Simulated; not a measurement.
`BO/C(F)=C/C` + H₂Se → `C/C=C(\F)[SeH]` + `BO`  (substitution at a C–O bond)

Gas-phase electronic energies from the program, PBE0-D4/def2-TZVP geometries. CBS: MP2 limit from def2 TZ/QZ plus the TZ coupled-cluster correction, frozen cores. This one scheme is used for every species. Double bonds are as drawn, so ΔE can hold a change between cis and trans. Functionals use def2-TZVPP. B3LYP here is the variant with VWN-RPA as its local correlation; programs differ in this. For Se outer-core shells are correlated without core-valence functions, which leaves a few kJ/mol of doubt a bond. Scalar relativity is left out up to krypton. One conformer a species, not always the lowest.

```
         level  ΔE (kJ/mol)
      B3LYP-D4        -11.5
MP2/def2-QZVPP        -26.8
```

What does CCSD(T)/CBS give? (Estimate.)

Computed: -19.1 kJ/mol. The listed levels differ from it by 7.6, -7.7 kJ/mol.

Largest T1 diagnostic among the species: 0.014.

From PBE to PBE0 (25 % exact exchange), in def2-TZVPP and without D4, ΔE moves by +3.5 kJ/mol. In def2-TZVPP, CCSD(T) changes the Hartree–Fock value by −20.0 kJ/mol (the triples alone add −2.9 kJ/mol) and MP2 changes it by −28.5 kJ/mol.

CCSD(T)/CBS has its own doubt, a few kJ/mol and more with outer-core shells, so smaller differences from it don't rank the levels.

Wall times of runs on species here (3 to 12 atoms): PBE0-D4/def2-TZVPP single point (4 runs), 0.56 to 2.9 s each; CCSD(T)/def2-TZVPP single point (4 runs), 1.4 s to 4.3 min each. They ran on 2 to 4 threads of various AMD EPYC and Arm Neoverse processors (where recorded). Some hosts were shared, and the program was a development build.
